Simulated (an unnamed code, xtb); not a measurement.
One start, two levels: HfCl2(OH)2, start shape: trigonal monopyramidal, O at the apex.

```xyz
7

Hf    -0.2687    -0.7747    -0.4646
O      0.5173     0.8914     1.2891
H      0.6904     0.5131     2.1654
O     -0.4029     1.0964    -2.1821
H     -0.1529     1.9739    -1.8527
Cl    -2.5956    -1.4139     1.1855
Cl     2.2125    -2.2862    -0.1407
```
Charge 0, spin multiplicity 1.

With GFN2-xTB (xtb 6.7.1) the first stationary point (first-order saddle, 130i cm⁻¹; Cs, probably held by the symmetry of the start; the intended bonds are there, and one hydroxyl H lies just inside the distance limit for an Hf–H bond) lies 370.0 kJ/mol below the start; after following the imaginary mode down by a further 7.69 kJ/mol, the intended bonds are there, in a shape that is four-coordinate with largest angles of 118° and 118°; point group C2.

Question: What does B3LYP (VWN5)/def2-TZVP with def2 ECPs, restricted in the unnamed code give from the same start?

Answer: The same connectivity: the first stationary point (minimum) lies 760.8 kJ/mol below the start; the intended bonds are there, in a shape that is tetrahedral; point group C2v.
Distances (Å): Hf1–O2 1.910, Hf1–O4 1.910, Hf1–Cl6 2.376, Hf1–Cl7 2.376, O2–H3 0.955, O4–H5 0.955; angles (°): O2–Hf1–O4 110.9, O2–Hf1–Cl6 108.9, O2–Hf1–Cl7 108.9, O4–Hf1–Cl6 108.9, O4–Hf1–Cl7 108.9, Cl6–Hf1–Cl7 110.2, Hf1–O2–H3 171.3, Hf1–O4–H5 171.3. Spin–orbit coupling is left out, which matters for heavy atoms. Bonds are judged by distance (1.2 times the sum of covalent radii, 1.32 for bridging hydrogen, 1.5 where pieces are held stiffly; atoms across a flat four-ring of two O, N, S or halogen bridges, and doubly bridged s-block atoms, are not joined).
